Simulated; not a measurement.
Computed with an electronic-structure code on PBE0-D4/def2-TZVP structures; ΔE is electronic, products minus reactants. CBS: MP2 limit from def2 TZ/QZ plus the TZ coupled-cluster correction, frozen cores. Functionals use def2-TZVPP. B3LYP here is the variant with VWN-RPA as its local correlation; programs differ in this. Elements past krypton have def2 core potentials. For Ge, Te outer-core shells are correlated without core-valence functions, which leaves a few kJ/mol of doubt a bond. Scalar relativity is left out up to krypton. Each species was taken in one conformer, which may not be the lowest.

`[CH3][GeH2][CH]=N` + `[SiH3][TeH]` → `N=C[Te][SiH3]` + `[CH3][GeH3]`  (substitution at a C–Ge bond)

CCSD(T)/CBS gives +0.5 kcal/mol.

Problem. Another level gave +0.8 kcal/mol. Which?
A. HF/def2-TZVPP
B. SCS-MP2/def2-TZVPP
C. ωB97X-V/def2-TZVPP
D. B3LYP-D4/def2-TZVPP

Solution. B. SCS-MP2/def2-TZVPP 0.8, B3LYP-D4 -0.9, ωB97X-V 1.8, HF/def2-TZVPP 4.5 kcal/mol.

Largest T1 diagnostic among the species: 0.014.

From PBE to PBE0 (25 % exact exchange), in def2-TZVPP and without D4, ΔE moves by +2.1 kcal/mol. In def2-TZVPP, CCSD(T) changes the Hartree–Fock value by −3.1 kcal/mol (the triples alone add −1.2 kcal/mol) and MP2 changes it by −4.5 kcal/mol. The D4 term adds −0.8 kcal/mol with B3LYP and −0.4 kcal/mol with PBE0; it sums over pairs of atoms, weighted by their polarisabilities, and B3LYP, whose exchange is more repulsive, gets the larger term.

CCSD(T)/CBS has its own doubt, a few kJ/mol and more with outer-core shells, so smaller differences from it don't rank the levels.

Wall-clock times of runs on species here (6 to 11 atoms): PBE0-D4/def2-TZVPP single point (4 runs), 1.9 to 2.8 s each on 2 to 4 threads; wB97X-V/def2-TZVPP single point (4 runs), 5 to 7.5 s each on 2 to 4 threads; PBE0-D4/def2-TZVP relaxation (4 runs), 9.5 to 52 s each on 2 to 4 threads; PBE0-D4/def2-TZVP vibrational analysis (2 runs), 53 to 84 s each on 2 threads. They ran on Arm Neoverse V1 or Arm Neoverse V2 (where recorded). Some hosts were shared, and the program was a development build.
